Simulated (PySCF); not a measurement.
Shifts of the heteroatoms

Atom-mapped SMILES (the numbers label the heavy atoms): `[CH3:1][O:2][C:3](=[O:4])[O:5][C@H:6]1[CH2:7][CH2:8][SiH2:9]1` (H(Xn): hydrogen on atom n). Ha(C7), Ha(C8), Ha(Si9) are cis to O5 on the ring; Hb(C7), Hb(C8), Hb(Si9) are trans to O5 on the ring.

Gas phase, equivalent nuclei averaged, one computed conformer, non-relativistic. NMR shieldings at PBE0/pcSseg-1/GIAO; GFN2-xTB structure; PySCF 2.14.0 with density-fitted response routines.

(1) Predict the 29Si NMR data.

(2) What are the 17O shifts?

Results:

(1) 
| atoms | environment | σ (ppm) | δ (ppm) |
| --- | --- | --- | --- |
| Si9 | silicon bonded to 2 C, 2 H, in a 4-membered ring | 373.4 | -27.0 |

Shieldings were converted by a linear fit to measured shifts: 29Si: δ = 279.94 − 0.822σ (rms 8.9 ppm, 72 shifts, 25.8 ppm with the 6 outliers that the fit left out vs TMS, solution or neat liquid). A few per cent of atoms miss by over 2 rms, more outside the fitted compound classes.

On a 300 MHz spectrometer 29Si resonates near 59.6 MHz, so 1 ppm is 59.6 Hz.

(2) 
| atoms | environment | σ (ppm) | δ (ppm) |
| --- | --- | --- | --- |
| O4 | ester carbonyl oxygen | 33.1 | 236.6 |
| O5 | ester alkoxy oxygen | 150.0 | 130.1 |
| O2 | ester alkoxy oxygen | 191.6 | 92.1 |

Shieldings were converted by a linear fit to measured shifts: 17O (scatter 10.7 ppm rms, 12.2 ppm with the 3 outliers that the fit left out vs liquid water, solution or neat liquid). Occasional misses reach two or three times the rms, and more in compound classes unlike the fitted ones.

On a 600 MHz spectrometer 17O resonates near 81.3 MHz, so 1 ppm is 81.3 Hz.

The PBE0/pcSseg-1 NMR shielding run behind this (19 atoms in its input) took 51 s of wall time on one thread of Intel Xeon Platinum 8488C, with a peak memory of 0.95 GiB. The host was shared, so the time is rough.
